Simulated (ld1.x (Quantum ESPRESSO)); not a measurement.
How hard is this neodymium (Nd) TM potential?

Nd, norm-conserving Troullier–Martins (Kleinman–Bylander form), made with ld1.x (Quantum ESPRESSO) 7.5 (PBE, scalar-relativistic). Core [Kr] 4d10, reference 4f4 5s2 5p6 5d0 6s2 6p0. Waves: 5p (bound): rc 1.70 bohr; 5d (bound, empty): rc 2.15 bohr; 4f (bound): rc 1.25 bohr; 5s (bound): rc 1.80 bohr. Local part: the s channel. Core correction: a·sin(br)/r model core inside 1.25 bohr.

Occupied shells without a wave of their own: 6s. They enter only through the test configuration that unscreens the potential, and ld1.x also counts them in the model core charge.

The pseudo-atom Hamiltonian at the reference potential is diagonalised in spherical Bessel functions j_l(qr) that vanish at 20 bohr, with q² up to the cutoff. All-electron valence levels (Ry): 5p -1.6235, 6p -0.0905, 5d -0.1409, 4f -0.1287, 5s -2.9740, 6s -0.2574.

Problem. How do the lowest levels (Ry) of each channel move with the cutoff, and are there ghosts?

Solution.

```tsv
cutoff (Ry)	p #1	p #2	p #3	d #1	f #1	f #2	s #1	s #2	s #3	Σ f·Δε (mRy)
8	-1.5442	-0.0855	0.0479	-0.1229	0.0890	0.1963	-2.6882	-0.2355	0.0052	1977.8
15	-1.5677	-0.0872	0.0472	-0.1405	0.0889	0.1961	-2.9095	-0.2561	0.0013	1353.1
21	-1.6001	-0.0892	0.0464	-0.1408	0.0889	0.1961	-2.9548	-0.2636	-0.0002	1053.1
35	-1.6213	-0.0908	0.0458	-0.1409	0.0889	0.1961	-2.9632	-0.2643	-0.0003	907.6
50	-1.6223	-0.0909	0.0458	-0.1409	0.0889	0.1960	-2.9731	-0.2653	-0.0005	879.8
60	-1.6232	-0.0909	0.0458	-0.1409	0.0889	0.1960	-2.9732	-0.2653	-0.0005	874.3
90	-1.6235	-0.0910	0.0458	-0.1409	0.0889	0.1955	-2.9739	-0.2654	-0.0005	870.7
120	-1.6235	-0.0910	0.0458	-0.1409	0.0882	0.1687	-2.9740	-0.2654	-0.0005	867.7
180	-1.6235	-0.0910	0.0458	-0.1409	-0.1172	0.0893	-2.9740	-0.2654	-0.0005	45.8
230	-1.6235	-0.0910	0.0458	-0.1409	-0.1284	0.0893	-2.9740	-0.2654	-0.0005	1.3
350	-1.6235	-0.0910	0.0458	-0.1409	-0.1286	0.0893	-2.9740	-0.2654	-0.0005	0.2
400	-1.6235	-0.0910	0.0458	-0.1409	-0.1287	0.0893	-2.9740	-0.2654	-0.0005	0.0
```

Result: no extra level below or beside the all-electron valence levels (p, d, f, s tested); 10 mRy is reached at 200 Ry and 1 mRy at 260 Ry.

ld1.x takes every shell without a wave as core, so the model core holds the 6s electrons as well and exchange and correlation see them twice. This cancels in the reference configuration, but the file is broken for other ones, and its errors say nothing about a proper core correction. 2 of 7 tests not solved or not reliable.

Timing: the calculation behind this needed 2.4 s of wall time on one thread (processor not recorded).
